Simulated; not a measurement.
Values are calculated unless marked as measured or tabulated.
Species: Md85+. Configuration: [Ne] 3s2 3p4.

Level of theory: scalar-relativistic Kohn-Sham, LDA (Slater exchange, Perdew-Wang correlation), spin-polarised, spherical densities, point nucleus; open shells are filled with parallel spins first (spin-orbit coupling, left out, can overturn this in heavy ions) (a radial shooting solver on a logarithmic mesh with Libxc functionals).

Energy parts (Ry):
| part | energy |
|---|---|
| total | -51325.7780 |
| kinetic | 67456.5345 |
| electron-nucleus | -122168.5511 |
| Hartree | 3863.1407 |
| exchange-correlation | -476.9022 |

Orbitals (lengths in bohr, moments of r in powers of bohr; <r^-3> diverges for s and p1/2; r(max) is where P^2 peaks):
[
 {"orbital": "1s up", "occ.": "1", "eigenvalue (Ry)": "-11387.99", "r(max)": "0.006746", "<r^2>": "0.0001976", "<r^-3>": "-"},
 {"orbital": "1s down", "occ.": "1", "eigenvalue (Ry)": "-11387.09", "r(max)": "0.006746", "<r^2>": "0.0001976", "<r^-3>": "-"},
 {"orbital": "2s up", "occ.": "1", "eigenvalue (Ry)": "-2684.156", "r(max)": "0.04129", "<r^2>": "0.002871", "<r^-3>": "-"},
 {"orbital": "2s down", "occ.": "1", "eigenvalue (Ry)": "-2683.419", "r(max)": "0.04129", "<r^2>": "0.002870", "<r^-3>": "-"},
 {"orbital": "2p up", "occ.": "3", "eigenvalue (Ry)": "-2262.473", "r(max)": "0.03638", "<r^2>": "0.002706", "<r^-3>": "72990"},
 {"orbital": "2p down", "occ.": "3", "eigenvalue (Ry)": "-2261.555", "r(max)": "0.03639", "<r^2>": "0.002705", "<r^-3>": "72980"},
 {"orbital": "3s up", "occ.": "1", "eigenvalue (Ry)": "-1065.030", "r(max)": "0.1141", "<r^2>": "0.01674", "<r^-3>": "-"},
 {"orbital": "3s down", "occ.": "1", "eigenvalue (Ry)": "-1062.883", "r(max)": "0.1141", "<r^2>": "0.01675", "<r^-3>": "-"},
 {"orbital": "3p up", "occ.": "3", "eigenvalue (Ry)": "-944.9632", "r(max)": "0.1178", "<r^2>": "0.01804", "<r^-3>": "21460"},
 {"orbital": "3p down", "occ.": "1", "eigenvalue (Ry)": "-942.8334", "r(max)": "0.1178", "<r^2>": "0.01805", "<r^-3>": "21440"}
]

The highest occupied level is 3p down at -12827.9 eV. Spin moment in Bohr magnetons: 2. Summed over all electrons, <r^2> = 0.1280 bohr^2, which gives a Langevin (diamagnetic) susceptibility term of -0.101 x 10^-6 cm^3/mol. The density falls to 0.001 e/bohr^3 at r = 0.41 bohr.

Cost: the calculation behind this needed 0.17 s of wall time on one thread (processor not recorded).
